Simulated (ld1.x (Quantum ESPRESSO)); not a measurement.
# Scattering properties, ultrasoft potential for uranium

ld1.x (Quantum ESPRESSO) 7.5 input, shortened:

```
&input
   title='U', zed=92., rel=1, dft='PBESOL', iswitch=3,
   config='[Rn] 5f3 6d1 7s2 7p0'
 /
 &inputp
   pseudotype=3, tm=.true., lloc=-1, rcloc=1.00,
   nlcc=.false.,
   which_augfun='PSQ', rmatch_augfun_nc=.true.
 /
8
6S  1  0   2.00   0.00  2.15  2.65  0.0
7S  2  0   2.00   0.00  2.15  2.65  0.0
6P  2  1   6.00   0.00  2.75  3.45  0.0
7P  3  1   0.00   0.00  2.75  3.45  0.0
6D  3  2   1.00   0.00  3.55  4.70  0.0
6D  3  2   0.00   0.30  3.55  4.70  0.0
5F  4  3   3.00   0.00  1.00  1.30  0.0
5F  4  3   0.00   0.05  1.00  1.30  0.0
 &test
   configts(1)='5f3 6s2 6p6 6d1 7s2 7p0'
 /
```

The phase is arctan(r·u′/u) with u = r·R(r), unwrapped; energies in Ry, scanned from -6 to 5 Ry. A pole is an energy at which the radial function vanishes at the test radius. The pseudo phase is shifted by a multiple of π to meet the all-electron one at the reference energy, and phase errors are pseudo minus all-electron; the curves can meet again beyond the range given. Levels narrower than the energy grid can be missing from the lists of poles. n/a: not evaluated, since a narrow level or a reset projector energy made the automatic matching unsafe.

| channel | radius (bohr) | reference energy (Ry) | poles, all-electron | poles, pseudo | unbroken range about the reference energy with phases within 0.05 rad | phase error 1 Ry above the reference energy (rad) |
| --- | --- | --- | --- | --- | --- | --- |
| s | 5.13 | -0.31 | -0.06, 2.06 | -0.06, 1.98, 4.48 | below 0.8 | -0.013 |
| p | 5.13 | -0.08 | 0.52, 2.90 | 0.50, 2.54 | below 1.0 | -0.025 |
| d | 5.13 | -0.17 | -0.07, 1.53, 4.22 | -0.46, -0.08, 1.11 | -0.2 to 0.5 | -0.198 |
| f | 5.13 | -0.25 | 1.18, 3.21 | 1.18, 3.21 | n/a | n/a |

The ghost test of this file was not conclusive. Its overlap operator is not positive definite in a basis up to 400 Ry (lowest eigenvalue s -0.08, p -1.20, d -4.12), so the file is unfit for use: the generalised eigenproblem breaks down once the basis is large enough, and its test numbers describe a broken file.

Phases in the d channel:

```
E (Ry)  all-electron  pseudo
 -6.00         1.491   4.633
 -5.48         1.487   4.629
 -4.96         1.483   4.625
 -4.44         1.478   4.620
 -3.92         1.471   4.614
 -3.40         1.464   4.606
 -2.88         1.454   4.598
 -2.36         1.442   4.586
 -1.84         1.424   4.569
 -1.32         1.395   4.547
 -0.80         1.335   4.511
 -0.28         0.787   0.691
  0.24        -1.893  -1.895
  0.76        -4.121  -4.367
  1.28        -4.646  -4.779
  1.80        -4.769  -5.006
  2.32        -4.931  -6.459
  2.84        -7.036  -7.574
  3.36        -7.726  -7.725
  3.88        -7.819  -7.785
  4.40        -7.870  -7.820
  4.92        -7.923  -7.845
```

The calculation behind this took 2.7 s of wall time on one thread (processor not recorded).
